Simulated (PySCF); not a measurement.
Compound: C₃H₇FOSi.
SMILES: `F[C@@H]1CCO[SiH2]1`

Method: TDDFT CAM-B3LYP/def2-SVPD, vertical, gas phase, core orbitals frozen in the response in PySCF. Geometry: PBE0-D3(BJ)/def2-SVP, one conformer, isolated molecule.

Computed states:

```
state  E (eV)       f
   S1    7.08  0.0050
   S2    7.55   0.027
   S3    7.65   0.023
   S4    7.83  0.0022
   S5    8.15   0.012
   S6    8.43   0.014
   S7    8.47   0.049
   S8    8.53   0.028
   S9    8.67  0.0008
  S10    8.81   0.015
```

Broadening: Gaussians 0.4 eV wide at half height, area fixed by f = 4.319×10⁻⁹ ∫ε dν̃. The width is an assumption, not a result. The curve ends short of the highest state used, and states not computed would add to its high-energy end.

Question: What does the envelope look like, and where are its maxima?

Answer: 
(λ (nm), ε (L mol⁻¹ cm⁻¹)): (151.0, 2630), (152.8, 1564), (154.5, 1088), (156.3, 1063), (158.0, 1490), (159.8, 2283), (161.5, 2993), (163.3, 3270), (165.1, 2901), (166.8, 2166), (168.6, 1364), (170.3, 826), (172.1, 531), (173.8, 422), (175.6, 364), (177.3, 304), (179.1, 222), (180.9, 140), (182.6, 79), (184.4, 38), (186.1, 17), (187.9, 6), (189.6, 2), (191.4, 1)

Maxima: 163 nm (7.60 eV), ε about 3300, made up of S2 (53%) and S3 (45%) (ε in L mol⁻¹ cm⁻¹; maxima over ε = 5, shares over 10%). At its high-energy end, 8.21 eV, the curve is still rising (ε about 2600, from S5, S6, S7 and S8).

Question: What would ε be at 7.60 eV, the highest of these maxima, with half the width (0.2 eV)?

Answer: About 5680 L mol⁻¹ cm⁻¹ against 3270, a factor of about 1.7; a lone state at its own centre would give exactly 2.

Question: Coming from long wavelengths, where does ε first pass 100 L mol⁻¹ cm⁻¹?

Answer: At about 182 nm (6.81 eV), 0.26 eV below S1.

The vertical ionisation energy (ΔSCF) is 10.30 eV, 1.49 eV above S10.

Without π bonds the low states are Rydberg-like; a valence basis with one diffuse set may place them up to an eV too high.

The TDDFT CAM-B3LYP/def2-SVPD run behind this (13 atoms in its input) took 1.7 min on one thread of Arm Neoverse V1, with a peak memory of 1 GiB. The host was shared, so the time is rough.
